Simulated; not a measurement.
Reactions of CH5BrOSi2 (`[SiH3][SiH]1OC1Br`).

Calculated with an electronic-structure code (gas phase, PBE0-D4/def2-TZVP geometries, no zero-point term in ΔE). CCSD(T)/CBS adds triple-zeta CCSD(T) − MP2 to the extrapolated MP2 energy (def2 sets, frozen cores). This one scheme is used for every species. Functionals use def2-TZVPP. def2 core potentials past Kr. For Br, Ge, Sn outer-core shells are correlated without core-valence functions, which leaves a few kJ/mol of doubt a bond. Scalar relativity is left out up to krypton. Each species was taken in one conformer, which may not be the lowest.

| reaction | r2SCAN-D4 (kcal/mol) | PBE0-D4 (kcal/mol) | CCSD(T)/CBS(def2) (kcal/mol) |
| --- | --- | --- | --- |
| `[SiH3][Si@H]1O[C@@H]1Br` + ethanol → `CCO[SiH3]` + `BrC1O[SiH2]1` | -18.3 | -15.7 | -19.9 |
| `[SiH3][Si@H]1O[C@@H]1Br` + `CC(=N)Cl` → `C/C(Cl)=N\[SiH3]` + `BrC1O[SiH2]1` | -5.0 | -3.5 | -6.1 |
| `[SiH3][Si@H]1O[C@@H]1Br` + `F[CH2][AlH][F]` → `[F][AlH][CH](F)[SiH3]` + `BrC1O[SiH2]1` | 2.9 | 4.2 | 2.1 |
| `[SiH3][Si@H]1O[C@@H]1Br` + `[OH][Sn][OH]` → `[OH][Sn][O][SiH3]` + `BrC1O[SiH2]1` | -21.9 | -20.0 | -24.2 |
| `[SiH3][Si@H]1O[C@@H]1Br` + H–F → `F[C@H]1O[Si@H]1[SiH3]` + HBr | 1.7 | 3.0 | 5.3 |
| `[SiH3][Si@H]1O[C@@H]1Br` + `OB(S)S` → `[SiH3]OB(S)S` + `BrC1O[SiH2]1` | -17.9 | -15.7 | -20.2 |
| `[SiH3][Si@H]1O[C@@H]1Br` + `[SH][GeH3]` → `[SiH3][S][GeH3]` + `BrC1O[SiH2]1` | -12.7 | -11.9 | -14.0 |

Largest T1 diagnostic: 0.018, for `[OH][Sn][OH]`.

Wall times of runs on species here (2 to 12 atoms): PBE0-D4/def2-TZVPP single point (17 runs), 0.15 to 7.5 s each; PBE0-D4/def2-TZVP vibrational analysis (13 runs), 1.2 s to 5.3 min each. They ran on 2 to 4 threads of various AMD EPYC, Arm Neoverse and Intel Xeon processors (where recorded). Some hosts were shared, so the times are rough. The program was a development build.
